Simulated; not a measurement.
A set of 12 reactions (substitution), with CCSD(T)/CBS values in kJ/mol:

```csv
reaction,ΔE
`C=C(C)OC` + `[OH][In]([OH])[Br]` → `C[O][In]([OH])[Br]` + `C=C(C)O`,21.5
`C[S][Zn][S]C` + `C#CCO` → `C#CCOC` + `C[S][Zn][SH]`,19.1
`CO[Si](C)(O)Cl` + `[NH]=[Nb]([F])([F])[F]` → `C[N]=[Nb]([F])([F])[F]` + `CO[SiH](O)Cl`,61.3
`Cc1ccno1` + `[CH3][GeH]([SH])[Cl]` → `C[S][GeH]([CH3])[Cl]` + `c1cnoc1`,41.2
`N#C[Si](F)(F)F` + CH₃SH → `CSC#N` + `F[SiH](F)F`,44.8
`NC#C[SiH3]` + `[SiH3]S` → `[SiH3]C#CS[SiH3]` + NH₃,-22.9
`O=COCC1CO1` + `N=C[SiH3]` → `O=C/N=C\[SiH3]` + `OCC1CO1`,31.6
`C[Se]B(C)F` + `[SiH3]S` → `CS[SiH3]` + `C[Se]BF`,63.1
`CC=S` + `C[O][Sn]([OH])([O]C)[O]C` → `C[O][Sn]([O]C)([O]C)[O]C` + `C=S`,86.8
`CC[O][AlH2]` + `[SiH3]S` → `[AlH2][O]CS[SiH3]` + CH₄,-18.2
`CB(C)C=O` + `[OH][Ge][OH]` → `C[O][Ge][OH]` + `CBC=O`,102.3
`CS/C(C)=C/C(C)=O` + `[OH][Ti]([OH])([OH])[OH]` → `CC1=CC(C)=[O+][Ti-]([OH])([OH])([OH])[O]1` + CH₃SH,-62.4
```

Isolated molecules relaxed with PBE0-D4/def2-TZVP; ΔE leaves out vibrations. CCSD(T)/CBS is the MP2 limit (def2-TZVPP, def2-QZVPP) plus CCSD(T) − MP2 in def2-TZVPP, frozen cores. This one scheme is used for every species. Double bonds are as drawn, so ΔE can hold a change between cis and trans. Functionals use def2-TZVPP. B3LYP here is the variant with VWN-RPA as its local correlation; programs differ in this. Elements past krypton have def2 core potentials. For Br, Ge, In, Nb, Se, Sn, Ti outer-core shells are correlated without core-valence functions, which leaves a few kJ/mol of doubt a bond. Scalar relativity is left out up to krypton. One conformer a species, not always the lowest. Close contacts that the SMILES don't draw, and that count in the energies: S···Al 2.50 Å in `[AlH2][O]CS[SiH3]`.

Task: Give the mean, mean absolute and largest difference (level minus CCSD(T)/CBS, kJ/mol) for: PBE-D4, r2SCAN-D4, PBE0-D4, B3LYP-D4, ωB97X-V, PBE, r2SCAN, PBE0, HF/def2-TZVPP, SCS-MP2/def2-TZVPP, CCSD/def2-TZVPP, HF/def2-QZVPP, MP2/def2-QZVPP, MP2/CBS(def2). (Best estimate.)

Result: The calculation gave: 
```json
{"level": "PBE-D4", "mean": "-1.9", "mean absolute": "5.4", "largest": "-17.0"}
{"level": "r2SCAN-D4", "mean": "-0.6", "mean absolute": "4.3", "largest": "-11.6"}
{"level": "PBE0-D4", "mean": "-0.1", "mean absolute": "3.8", "largest": "10.8"}
{"level": "B3LYP-D4", "mean": "-1.5", "mean absolute": "3.0", "largest": "-8.2"}
{"level": "ωB97X-V", "mean": "0.5", "mean absolute": "3.4", "largest": "13.5"}
{"level": "PBE", "mean": "-0.7", "mean absolute": "6.0", "largest": "-17.3"}
{"level": "r2SCAN", "mean": "-0.2", "mean absolute": "4.2", "largest": "-10.1"}
{"level": "PBE0", "mean": "1.1", "mean absolute": "4.2", "largest": "15.2"}
{"level": "HF/def2-TZVPP", "mean": "1.6", "mean absolute": "11.8", "largest": "34.1"}
{"level": "SCS-MP2/def2-TZVPP", "mean": "-0.3", "mean absolute": "4.1", "largest": "11.8"}
{"level": "CCSD/def2-TZVPP", "mean": "1.3", "mean absolute": "4.2", "largest": "12.0"}
{"level": "HF/def2-QZVPP", "mean": "1.5", "mean absolute": "11.9", "largest": "34.7"}
{"level": "MP2/def2-QZVPP", "mean": "0.9", "mean absolute": "4.7", "largest": "16.8"}
{"level": "MP2/CBS(def2)", "mean": "1.0", "mean absolute": "5.7", "largest": "18.2"}
```

The largest T1 diagnostic in the set is 0.024, for `[OH][Ti]([OH])([OH])[OH]` (customary mark 0.02).

CCSD(T)/CBS is a level of theory with its own doubt, and the functionals carry their triple-zeta basis error, so these figures describe this set and don't rank the functionals.

Wall times of runs on species here (4 to 21 atoms): PBE-D4/def2-TZVPP single point (45 runs), 0.3 to 13 s each on 2 to 4 threads, plus one NVIDIA H100 GPU for 8 of the runs; r2SCAN-D4/def2-TZVPP single point (45 runs), 0.6 to 13 s each on 2 to 4 threads, plus one NVIDIA H100 GPU for 8 of the runs; wB97X-V/def2-TZVPP single point (45 runs), 0.75 to 22 s each on 2 to 4 threads, plus one NVIDIA H100 GPU for 8 of the runs; MP2/def2-QZVPP single point (34 runs), 3.5 to 70 s each on 2 to 4 threads, plus one NVIDIA H100 GPU for 9 of the runs; PBE0-D4/def2-TZVP relaxation (45 runs), 0.85 s to 3.5 min each on 2 to 4 threads, plus one NVIDIA H100 GPU for 12 of the runs; PBE0-D4/def2-TZVP vibrational analysis (32 runs), 1.7 s to 5.6 min each on 2 to 4 threads, plus one NVIDIA H100 GPU for 3 of the runs. They ran on various AMD EPYC, Arm Neoverse and Intel Xeon processors (where recorded). Some hosts and some GPUs were shared, and the program was a development build.
